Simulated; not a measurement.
A set of 12 reactions (substitution), with CCSD(T)/CBS values in kJ/mol:

```
                                                       reaction     ΔE
`CC1=C(Cl)[SiH2]1` + `[SiH3]CS` → `CSC[SiH3]` + `ClC1=C[SiH2]1`   23.5
       `[CH3][GeH2][C](=N)F` + HCl → `N=C(F)Cl` + `[CH3][GeH3]`   47.7
                         `C#CCCCCCC` + HBr → `CCCCCCBr` + `C#C`   25.2
                      `C#CCCCCCC` + `CCO` → `C#COCC` + `CCCCCC`   68.0
                           `FC(Br)CI` + HCl → `FC(Cl)Br` + `CI`   45.2
               `FC1(Br)O[SiH2]1` + NH₃ → `NC1(F)O[SiH2]1` + HBr  -23.2
                            `CCOCF` + `CNC` → `CCN(C)C` + `OCF`  -18.3
                          `OC(O)(O)S` + H₂S → `OC(O)(S)S` + H₂O   18.7
          `CC1=C(Cl)[SiH2]1` + `NCN` → `CNCN` + `ClC1=C[SiH2]1`   48.8
               `C[CH](F)[GeH3]` + HCl → `C[CH](Cl)[GeH3]` + H–F  -35.8
         `Cl[SiH2]C[SiH2]Cl` + HBr → `Cl[SiH2]CBr` + `[SiH3]Cl`   77.1
                `N=CC(F)[SiH3]` + `SS` → `FC([SiH3])SS` + `C=N`    6.0
```

Isolated molecules relaxed with PBE0-D4/def2-TZVP; ΔE leaves out vibrations. CCSD(T)/CBS adds triple-zeta CCSD(T) − MP2 to the extrapolated MP2 energy (def2 sets, frozen cores). This one scheme is used for every species. DFT in def2-TZVPP. B3LYP here is the variant with VWN-RPA as its local correlation; programs differ in this. Elements past krypton have def2 core potentials. For Br, Ge, I outer-core shells are correlated without core-valence functions, which leaves a few kJ/mol of doubt a bond. Scalar relativity is left out up to krypton. One conformer a species, not always the lowest.

(1) Give the mean, mean absolute and largest difference (level minus CCSD(T)/CBS, kJ/mol) for: r2SCAN-D4, B3LYP-D4, ωB97M-V, B2PLYP, r2SCAN, PBE0, HF/def2-TZVPP, MP2/def2-TZVPP, SCS-MP2/def2-TZVPP, CCSD(T)/def2-TZVPP, HF/def2-QZVPP, SCS-MP2/def2-QZVPP, HF/CBS(def2), CCSD/CBS(def2). (An estimate is asked.)

The largest T1 diagnostic in the set is 0.014, for `NC1(F)O[SiH2]1` (customary mark 0.02).

CCSD(T)/CBS is a level of theory with its own doubt, and the functionals carry their triple-zeta basis error, so these figures describe this set and don't rank the functionals.

## Answers

(1) The calculation gave: 
```
             level  mean  mean absolute  largest
         r2SCAN-D4   0.6            7.3    -15.3
          B3LYP-D4   0.0            6.0     14.8
           ωB97M-V   0.5            5.3     13.0
            B2PLYP   0.5            5.8     13.0
            r2SCAN   0.6            7.7     16.3
              PBE0   0.5            7.7    -15.3
     HF/def2-TZVPP   3.6           12.2     31.0
    MP2/def2-TZVPP   0.0            2.5     -6.6
SCS-MP2/def2-TZVPP   0.2            1.8      4.6
CCSD(T)/def2-TZVPP   1.2            2.7      8.8
     HF/def2-QZVPP   3.6           12.1     29.9
SCS-MP2/def2-QZVPP  -0.4            1.2     -3.7
      HF/CBS(def2)   3.6           12.1     29.7
    CCSD/CBS(def2)   1.0            1.7      4.0
```

Wall times of runs on species here (2 to 22 atoms): PBE0-D4/def2-TZVPP single point (41 runs), 0.15 to 13 s each on 2 to 4 threads, plus one NVIDIA H100 GPU for 3 of the runs; r2SCAN-D4/def2-TZVPP single point (41 runs), 0.45 to 14 s each on 2 to 4 threads, plus one NVIDIA H100 GPU for 3 of the runs; wB97M-V/def2-TZVPP single point (41 runs), 0.55 to 30 s each on 2 to 4 threads, plus one NVIDIA H100 GPU for 3 of the runs; CCSD(T)/def2-QZVPP single point (11 runs), 0.75 to 63 s each on 2 to 4 threads; PBE0-D4/def2-TZVP relaxation (41 runs), 0.6 to 56 s each on 2 to 4 threads, plus one NVIDIA H100 GPU for 5 of the runs; PBE0-D4/def2-TZVP vibrational analysis (35 runs), 0.8 s to 3.3 min each on 2 to 4 threads, plus one NVIDIA H100 GPU for 2 of the runs. They ran on various AMD EPYC, Arm Neoverse and Intel Xeon processors (where recorded). Some hosts and some GPUs were shared with other jobs. The program was a development build.
